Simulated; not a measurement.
Two structures of CH5BCl3N, closed shell, reached by relaxing down either side of one saddle point (PBE0-D4/def2-TZVP). Energies are electronic, without zero-point energy. Basis: def2-TZVPP and def2-QZVPP; cores frozen in the correlated methods. Extrapolation: Hartree–Fock as exp(−7.88 √X), correlation as X^−2.97. First:

```
11
angstrom
B 0.4899 -1.2120 -0.1153
Cl 1.6498 -0.8240 -1.4728
Cl -1.0619 -1.9934 -0.6804
Cl 1.2881 -2.1341 1.2553
H 0.9420 0.5848 0.9371
N 0.0793 0.1954 0.5600
C -0.5993 1.1842 -0.3003
H -0.5054 -0.0403 1.3603
H 0.0559 1.4162 -1.1367
H -0.8219 2.0859 0.2693
H -1.5166 0.7372 -0.6765
```

Second:

| atom | x (Å) | y (Å) | z (Å) |
| --- | --- | --- | --- |
| B1 | -0.2509 | -1.4242 | 0.2240 |
| Cl2 | 2.8479 | 0.7145 | -0.6090 |
| Cl3 | -0.8899 | -2.0079 | -1.3028 |
| Cl4 | 0.4014 | -2.5735 | 1.3857 |
| H5 | 1.7275 | 0.2156 | -0.1980 |
| N6 | -0.2166 | -0.0635 | 0.5280 |
| C7 | -0.8108 | 1.0278 | -0.2208 |
| H8 | 0.0854 | 0.1808 | 1.4600 |
| H9 | -1.0313 | 0.6933 | -1.2325 |
| H10 | -0.1217 | 1.8728 | -0.2789 |
| H11 | -1.7410 | 1.3643 | 0.2444 |

**Question.** Which bonds change from the first to the second?

**Answer.** BCl₃ ([Cl][B]([Cl])[Cl]) + CH₅N ([CH3][NH2]) → CH₄BCl₂N ([CH3][NH][B]([Cl])[Cl]) + HCl; bonds formed: Cl2–H5; dative contacts that become bonds: B1–N6; bonds broken: B1–Cl2, H5–N6.

**Question.** Give the saddle point's structure and its height above each. (To be estimated.)

**Answer.** The calculation gives: 145.2 kJ/mol above the first and 77.3 kJ/mol above the second (CCSD(T) at an estimated basis limit (MP2 extrapolated from triple and quadruple zeta, plus CCSD(T) − MP2 in triple zeta)).
```xyz
11
angstrom
B 0.1157 -1.2897 0.1064
Cl 2.4220 -0.3360 -0.8403
Cl -0.7325 -1.8231 -1.3119
Cl 0.6344 -2.4072 1.3373
H 1.2072 0.2776 0.0585
N 0.0892 0.1628 0.4919
C -0.7991 1.1037 -0.2000
H 0.0918 0.2854 1.4988
H -0.5581 1.0871 -1.2614
H -0.6245 2.1069 0.1864
H -1.8462 0.8323 -0.0655
```

T1 diagnostic: at most 0.012.

The step is the kind of exchange with an N–H group that builds nitride films in atomic layer and chemical vapour deposition.

Labels in which every atom is bracketed show which atoms are joined, not bond orders.

For scale, one of the runs: CCSD(T)/def2-TZVPP, 289 basis functions, launched by `dft run in.yaml --threads 8 --pin off --events-out ev --progress --plain --max-ram 19148MiB`. Time: 3 min of wall clock on 8 CPU threads of an Arm Neoverse V2; the host was shared. Peak host memory: 8.8 GiB.
